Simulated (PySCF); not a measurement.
Run record: geometry optimisation, `O=CNCc1ccccc1` (N-benzylformamide).

Method: PBE0-D3(BJ)/def2-SVP geometry optimisation, gas phase (PySCF 2.14.0). Start geometry: GFN2-xTB. The command runs a driver script over a list of jobs; the input below is this job's line of settings and its coordinates in Å.

Command:
```bash
OMP_NUM_THREADS=1 python probes_run.py task.json out
```

Input:
```
{"job": {"xc": "PBE0", "basis": "def2-SVP", "d3": "d3bj", "grid": 1, "shake": 0.01, "kind": "geom"}, "charge": 0, "multiplicity": 1}
O      3.189600     1.643430     0.034540
C      2.996780     0.657780    -0.612760
N      2.156030    -0.347780    -0.289270
C      1.338400    -0.287190     0.877570
C     -0.139400    -0.175790     0.450160
C     -0.670010     1.079290     0.137170
C     -1.967050     1.184900    -0.288570
C     -2.753800     0.062530    -0.409650
C     -2.247580    -1.180860    -0.075810
C     -0.937490    -1.300590     0.344320
H      3.538390     0.452030    -1.542940
H      2.057670    -1.120570    -0.904130
H      1.589200     0.598840     1.441360
H      1.440490    -1.186580     1.492530
H     -0.048070     1.941870     0.228110
H     -2.382460     2.171960    -0.524180
H     -3.791570     0.156790    -0.736830
H     -2.867850    -2.064930    -0.182230
H     -0.532000    -2.278060     0.581350
```

Output:
```
step   0  E = -439.44170468  max force = 0.040059
step   1  E = -439.44737711  max force = 0.005230
step   2  E = -439.44739517  max force = 0.005935
step   3  E = -439.44762870  max force = 0.001750
step   4  E = -439.44768356  max force = 0.000991
step   5  E = -439.44779743  max force = 0.001978
step   6  E = -439.44789737  max force = 0.004009
step   7  E = -439.44808122  max force = 0.001315
step   8  E = -439.44807203  max force = 0.002508
step   9  E = -439.44810944  max force = 0.001040
step  10  E = -439.44812033  max force = 0.000561
step  11  E = -439.44813391  max force = 0.000498
step  12  E = -439.44814531  max force = 0.000496
step  13  E = -439.44814163  max force = 0.000935
step  14  E = -439.44814813  max force = 0.000180
optimisation converged
```

Energies in Eh; «max force» is the largest Cartesian gradient component in Eh/bohr.

Question: How much energy does the optimisation release, in eV?

Answer: E(step 0) − E(last step) = 0.006443 Eh, which is 0.175 eV.

Question: Give the first gradient maximum in eV/Å.

Answer: With 1 Eh/bohr = 51.422 eV/Å, 2.060 eV/Å.

Main results: final energy -439.44815 Eh after 14 steps; dipole 3.53 D.

Question: Give the final coordinates.

Answer: 0.270 Å rms from the input after alignment:
```
atom  x, y, z in Å
O1     3.0091    1.8377    0.1565
C2     2.9804    0.8699   -0.5701
N3     2.2366   -0.2428   -0.3591
C4     1.3278   -0.3632    0.7601
C5    -0.1134   -0.1126    0.3899
C6    -0.5063    1.1531   -0.0649
C7    -1.8285    1.3928   -0.4270
C8    -2.7779    0.3729   -0.3377
C9    -2.3965   -0.8867    0.1174
C10   -1.0697   -1.1263    0.4774
H11    3.5896    0.7964   -1.5031
H12    2.2105   -0.9460   -1.0864
H13    1.6623    0.3789    1.5001
H14    1.4339   -1.3615    1.2124
H15    0.2377    1.9526   -0.1234
H16   -2.1239    2.3850   -0.7768
H17   -3.8161    0.5629   -0.6205
H18   -3.1342   -1.6893    0.1927
H19   -0.7735   -2.1169    0.8356
```

On one thread, Intel Xeon Platinum 8259CL at 2.50 GHz (x86_64), no GPU (shared host), this took 5.2 min and 0.86 GiB of memory at its peak.
Labels such as C1 count atoms from 1, the log's own numbers from 0.
